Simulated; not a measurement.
Results of a calculation; reference values are marked as such.
Initial-state core-level shifts of the protactinium ion Pa+ when its valence configuration changes from [Rn] 5f2 7s2. Code: a radial shooting solver on a logarithmic mesh with Libxc functionals. Model: scalar-relativistic Kohn-Sham, r2SCAN, spin-polarised, spherical densities, finite nucleus; open shells are filled with parallel spins first (spin-orbit coupling, left out, can overturn this in heavy ions); meta-GGA in the generalised Kohn-Sham scheme; Fermi nuclear charge, rms radius 5.6995 fm. Shifts are changes of the shell-averaged eigenvalues in eV (positive: less bound); the change of the density at the nucleus, which sets a Mossbauer isomer shift, is in e/bohr^3, on a base of 6.296e+06.

5f2 6d2: 2s +2.848; 4d +2.793; 5p +2.788; 6p +2.658; density at nucleus -360.7
5f1.5 6d0.5 7s2: 2s -2.365; 4d -2.500; 5p -2.392; 6p -1.139; density at nucleus +58.8
5f2 6d1 7s1: 2s +1.517; 4d +1.485; 5p +1.483; 6p +1.423; density at nucleus -177.0
5f2 7p2: 2s -2.362; 4d -2.360; 5p -2.353; 6p -2.237; density at nucleus -339.8
5f1 6d2 7p1: 2s -4.353; 4d -4.662; 5p -4.444; 6p -2.008; density at nucleus -276.1
5f1 7s2 7p1: 2s -7.823; 4d -8.065; 5p -7.787; 6p -4.870; density at nucleus +159.8
5f4: 2s +9.146; 4d +9.513; 5p +9.338; 6p +5.865; density at nucleus -464.4
6d2 7p2: 2s -12.356; 4d -12.941; 5p -12.351; 6p -6.770; density at nucleus -169.7
5f3 7p1: 2s +4.265; 4d +4.482; 5p +4.341; 6p +2.187; density at nucleus -419.8

Timing: 10 timed runs behind this took 0.33 to 0.41 s of wall time each (median 0.38 s), on one thread (processor not recorded).
